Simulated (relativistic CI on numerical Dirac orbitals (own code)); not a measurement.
**What each ingredient does to the levels of Fr LXXVII**

Base calculation: Dirac-Coulomb-Breit CI, KLI orbitals optimised for each configuration, model QED, unscaled Slater integrals.

CI space (outside the closed core [Ne]): 3s, 3p, 3d, 4s, 4p, 4d, 4f, 5s, 5p, 5d, 5f, 5g, 6s, 6p, 6d. Levels of other configurations are missing.

Variants: (1) valence Slater integrals scaled by 0.9; (2) QED terms removed; (3) one mean potential for all configurations. Shifts of the energy above 3s ²S1/2, in eV, for the lowest level and the first level of each name with at least 55 % of one term (blank where a level changes its place among those of its configuration and J or its character, or is not in the variant):

| Level | Base | Δ(1) | Δ(2) | Δ(3) |
| --- | --- | --- | --- | --- |
| 3s ²S1/2 | 0.00 | 0.00 | 0.00 | 0.00 |
| 3p ²P°1/2 | 208.14 | 0.00 | +8.57 | +0.23 |
| 3p ²P°3/2 | 1024.12 | 0.00 | +8.13 | +0.23 |
| 3d ²D3/2 | 1252.17 | 0.00 | +10.08 | -0.01 |
| 3d ²D5/2 | 1430.51 | 0.00 | +9.66 | -0.02 |
| 4s ²S1/2 | 4851.98 | 0.00 | +5.86 | -0.44 |
| 4p ²P°1/2 | 4937.40 | 0.00 | +9.35 | -0.33 |
| 4p ²P°3/2 | 5271.65 | 0.00 | +9.15 | -0.33 |
| 4d ²D3/2 | 5358.06 | 0.00 | +9.92 | -0.45 |
| 4d ²D5/2 | 5435.09 | 0.00 | +9.75 | -0.45 |
| 4f ²F°5/2 | 5478.82 | 0.00 | +9.93 | -0.67 |
| 4f ²F°7/2 | 5512.89 | 0.00 | +9.84 | -0.66 |
| 5s ²S1/2 | 7002.00 | 0.00 | +7.88 | -0.54 |
| 5p ²P°1/2 | 7044.64 | 0.00 | +9.61 | -0.46 |
| 5p ²P°3/2 | 7212.49 | 0.00 | +9.50 | -0.49 |
| 5d ²D3/2 | 7254.72 | 0.00 | +9.89 | -0.53 |
| 5d ²D5/2 | 7294.40 | 0.00 | +9.80 | -0.55 |
| 5f ²F°5/2 | 7316.16 | 0.00 | +9.90 | -0.68 |
| 5f ²F°7/2 | 7333.69 | 0.00 | +9.85 | -0.67 |
| 5g ²G7/2 | 7336.66 | 0.00 | +9.88 | -0.69 |
| 5g ²G9/2 | 7347.02 | 0.00 | +9.85 | -0.69 |
| 6s ²S1/2 | 8137.02 | 0.00 | +8.73 | -0.58 |

At this charge energies of transitions that change n are usually good to better than 1 %, and those within a shell (Δn = 0) to a few per cent.

Ionisation energy from the two ground configurations alone: base 10584 eV; QED terms removed 10593.9 eV. The NIST ASD value (theoretical) is 10590 eV.

Timing: 4 timed runs behind this needed 0.35 to 0.95 s of wall time each, on one thread (processor not recorded).
